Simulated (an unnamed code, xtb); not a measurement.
One start, two levels: trisilylamine (intended: SMILES [SiH3]N([SiH3])[SiH3]), every atom displaced at random, sigma 0.40 A.

```xyz
13

Si    -1.6873     1.0130     0.3706
N     -0.1167    -0.6081    -0.0367
Si     0.4665    -1.7345     0.6731
Si     0.9052     0.4485    -0.8517
H     -2.2203    -0.1154     0.3142
H     -1.0983     1.6793     1.7939
H     -0.8693     1.3486    -0.0997
H     -0.2960    -2.5463     0.8251
H      0.3959    -1.8444    -0.5735
H      1.5384    -1.5004     1.1955
H      1.5441     1.8454    -0.2176
H      1.6345    -0.2445    -1.5873
H     -0.1967     2.2590    -1.8059
```
Charge 0, spin multiplicity 1.

With GFN2-xTB in xtb the first stationary point (minimum) lies 593.7 kcal/mol below the start; the intended bonds are there; point group C3v.

Task: What does PBE0/def2-TZVP, restricted (unnamed code) give from the same start?

Result: The same connectivity: the first stationary point (minimum) lies 499.7 kcal/mol below the start; the intended bonds are there; point group C3h.
Bonds (Å): Si1–N2 1.737, Si1–H5 1.487, Si1–H6 1.487, Si1–H7 1.488, N2–Si3 1.736, N2–Si4 1.737, Si3–H8 1.488, Si3–H9 1.487, Si3–H10 1.487, Si4–H11 1.487, Si4–H12 1.488, Si4–H13 1.487; angles (°): N2–Si1–H5 111.5, N2–Si1–H6 111.5, N2–Si1–H7 107.3, H5–Si1–H6 108.2, H5–Si1–H7 109.2, H6–Si1–H7 109.2, Si1–N2–Si3 120.0, Si1–N2–Si4 119.9, Si3–N2–Si4 120.0, N2–Si3–H8 107.3, N2–Si3–H9 111.5, N2–Si3–H10 111.5, H8–Si3–H9 109.2, H8–Si3–H10 109.2 (the first ones only).  Bonds are judged by distance (1.2 times the sum of covalent radii, 1.32 for bridging hydrogen, 1.5 where pieces are held stiffly; atoms across a flat four-ring of two O, N, S or halogen bridges, and doubly bridged s-block atoms, are not joined).
